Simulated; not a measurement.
Results of a calculation; reference values are marked as such.
Correlation energies from several functionals, in hartree. Species: Pd [Kr] 4d10; Sc3+ [Ar]; Ge4+ [Ar] 3d10; Ac2+ [Rn] 7s1. Code: a radial shooting solver on a logarithmic mesh with Libxc functionals. Model: non-relativistic Kohn-Sham, PBE, spin-polarised, spherical densities, point nucleus. Every spin shell is full or empty, so the densities are truly spherical. Functionals are evaluated on that one density, not self-consistently.

functional,Pd,Sc3+,Ge4+,Ac2+
PW92,-4.3417,-1.5508,-2.6717,-9.2125
VWN5,-4.3608,-1.5581,-2.6845,-9.2489
Wigner,-2.4561,-0.95265,-1.5131,-4.6895
PBE,-2.4143,-0.75398,-1.4087,-5.4383
P86,-2.7351,-0.86087,-1.5964,-6.1158
PW91,-2.6075,-0.82875,-1.5327,-5.8345
AM05,-4.0378,-1.4128,-2.4679,-8.6955
OP (B88),-2.2471,-0.78428,-1.3753,-4.6687
SCAN,-2.4189,-0.73755,-1.4008,-5.4759
r2SCAN,-2.4324,-0.74506,-1.4093,-5.4966
B95,-2.9222,-0.90609,-1.7066,-6.7952
Tao-Mo,-2.3294,-0.70002,-1.3462,-5.3214

Run times: 4 timed runs behind this needed 0.09 to 0.23 s of wall time each, on one thread (processor not recorded).
